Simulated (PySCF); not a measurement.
Precursor series Mo F-CH3. Gas-phase values, no solvent. One relaxed conformer stands for each flexible species; it need not be the lowest.

The charge on the central atom (Mulliken) from two functionals at the same geometries (BP86-D3(BJ)/def2-SVP), both in PySCF: PBE-D3(BJ)/def2-TZVP and B3LYP-D3(BJ)/def2-TZVP. B3LYP has the VWN-RPA correlation part, as in Gaussian. 

```
species                                    B3LYP-D3(BJ)/def2-TZVP (e)
-----------------------------------------  --------------------------
2 of 6 F replaced by CH3 ([Mo(F)4(CH3)2])                        1.56
3 of 6 F replaced by CH3 ([Mo(F)3(CH3)3])                        1.43
5 of 6 F replaced by CH3 ([Mo(F)(CH3)5])                         1.14
6 of 6 F replaced by CH3 ([Mo(CH3)6])                            1.05
```

**Question.** What does PBE-D3(BJ)/def2-TZVP give for each?

**Answer.** 
- 2 of 6 F replaced by CH3 ([Mo(F)4(CH3)2]): 1.33
- 3 of 6 F replaced by CH3 ([Mo(F)3(CH3)3]): 1.23
- 5 of 6 F replaced by CH3 ([Mo(F)(CH3)5]): 0.97
- 6 of 6 F replaced by CH3 ([Mo(CH3)6]): 0.88
Over these rows, drawn at random from the members with no instability flagged (it was tested for open shells, ions and some series alone), PBE minus B3LYP-D3(BJ): mean -0.19 e, from -0.23 e to -0.16 e.
